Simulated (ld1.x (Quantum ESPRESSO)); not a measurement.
## Lu (Z = 71): ultrasoft pseudisation with LDA (PZ), scalar-relativistic reference atom.

| Property | Result |
| --- | --- |
| Element | lutetium (Lu) |
| Generator | ld1.x (Quantum ESPRESSO) 7.5 |
| Type | ultrasoft |
| Functional | LDA (PZ) |
| Relativity | scalar-relativistic |
| Frozen core | [Kr] 4d10 5s2 |
| Valence charge | 23 |
| Reference configuration | 4f14 5p6 5d1 6s0.5 6p0 (charge +1.5) |
| Partial waves | 6s (bound): rcut 2.25, rcutus 3.00 bohr; 6s channel at -0.5 Ry: rcut 2.25, rcutus 3.00 bohr; 5p (bound): rcut 2.15, rcutus 2.75 bohr; 6p (bound, empty): rcut 2.15, rcutus 2.75 bohr; 5d (bound): rcut 2.50, rcutus 3.35 bohr; 5d channel at -0.55 Ry: rcut 2.50, rcutus 3.35 bohr; 4f (bound): rcut 0.95, rcutus 1.20 bohr; 4f channel at 1.15 Ry: rcut 0.95, rcutus 1.20 bohr |
| Local potential | all-electron potential smoothed inside 2.80 bohr (lloc = -2) |
| Core correction | a·sin(br)/r model core inside 0.65 bohr |
| Augmentation charge | built from norm-conserving waves at rcut, not smoothed further |

All-electron outer shells of the reference configuration (LDA (PZ), scalar-relativistic, ld1.x):

```json
{"shell": "4d", "level (eV)": "-202.42", "outermost node (bohr)": "0.23", "outermost maximum (bohr)": "0.48"}
{"shell": "5s", "level (eV)": "-71.91", "outermost node (bohr)": "0.57", "outermost maximum (bohr)": "1.04"}
{"shell": "5p", "level (eV)": "-42.47", "outermost node (bohr)": "0.61", "outermost maximum (bohr)": "1.19"}
{"shell": "4f", "level (eV)": "-20.51", "outermost node (bohr)": "–", "outermost maximum (bohr)": "0.47"}
{"shell": "6s", "level (eV)": "-13.57", "outermost node (bohr)": "1.40", "outermost maximum (bohr)": "2.82"}
{"shell": "5d", "level (eV)": "-11.66", "outermost node (bohr)": "0.68", "outermost maximum (bohr)": "1.78"}
{"shell": "6p", "level (eV)": "-8.79", "outermost node (bohr)": "1.70", "outermost maximum (bohr)": "3.62"}
```

Q: Does the generator finish with these settings?

A: No. ld1.x (Quantum ESPRESSO) 7.5 stopped with "run_pseudo: Errors in PS-KS equation": the pseudo-atom solver did not find the valence states with the expected number of nodes, which is the usual sign of a ghost state. Before that it printed "Warning: n=2, l=1 expected 0 nodes, found 1".

The run behind this lasted 0.74 s of wall time on one thread (processor not recorded).
